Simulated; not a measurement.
Values are calculated unless marked as measured or tabulated.
Neutral meitnerium, 109 electrons, occupied as [Rn] 5f14 6d7 7s2 (a chosen configuration; the ground configuration is not known). Code: a radial shooting solver on a logarithmic mesh with Libxc functionals. Model: scalar-relativistic Kohn-Sham, exchange-only B88, spin-unpolarised, spherical densities, finite nucleus; Fermi nuclear charge, rms radius 6.02 fm (estimated from 0.836 A^(1/3) + 0.57 fm).

Normalised radial functions P(r) = r R(r), r in bohr:

```
   r/bohr * 5d, o 5f (the largest magnitude, 1.48, reaches the edge; | marks zero, & curves that meet)
 0.001382                             &
 0.001622                             &
 0.001888                             &
 0.002216                             &
 0.002579                             &
 0.003027                             &
 0.003524                             &
 0.004135                             &
 0.004853                             &
 0.005649                             &
  0.00663                             &
 0.007718                             &
 0.009057                             &
  0.01054                             o*
  0.01237                             o*
  0.01452                             o*
   0.0169                             o *
  0.01984                             o *
  0.02309                             o  *
   0.0271                             o   *
  0.03155                             o    *
  0.03702                             |o     *
  0.04345                             |o       *
  0.05058                             | o       *
  0.05936                             |  o       *
   0.0691                             |   o       *
  0.08109                             |    o     *
   0.0944                             |      o*
   0.1108                             |   *    o
     0.13                           * |          o
   0.1513                     *       |           o
   0.1776                *            |            o
   0.2068             *               |           o
   0.2426              *              |        o
   0.2825                    *        |   o
   0.3315                           o |*
    0.389                    o        |           *
   0.4528             o               |                    *
   0.5314        o                    |                          *
   0.6186      o                      |                          *
    0.726      o                      |                      *
   0.8452         o                   |                *
   0.9918             o               |          *
    1.164                 o           |     *
    1.355                     o       |  *
     1.59                        o    |*
    1.851                          o  *
    2.172                            o*
    2.529                            o*
    2.968                             &
    3.483                             &
    4.054                             &
    4.758                             &
    5.539                             &
      6.5                             &
    7.567                             &
     8.88                             &
```

5d: eigenvalue -230.05 eV, 2 radial nodes at r = 0.124, 0.327 bohr, <r> = 0.625 bohr, 90 % of the charge inside 0.902 bohr. 5f: eigenvalue -48.855 eV, 1 radial node at r = 0.315 bohr, <r> = 0.776 bohr, 90 % of the charge inside 1.18 bohr.

Run time: the calculation behind this took 0.22 s of wall time on one thread (processor not recorded).
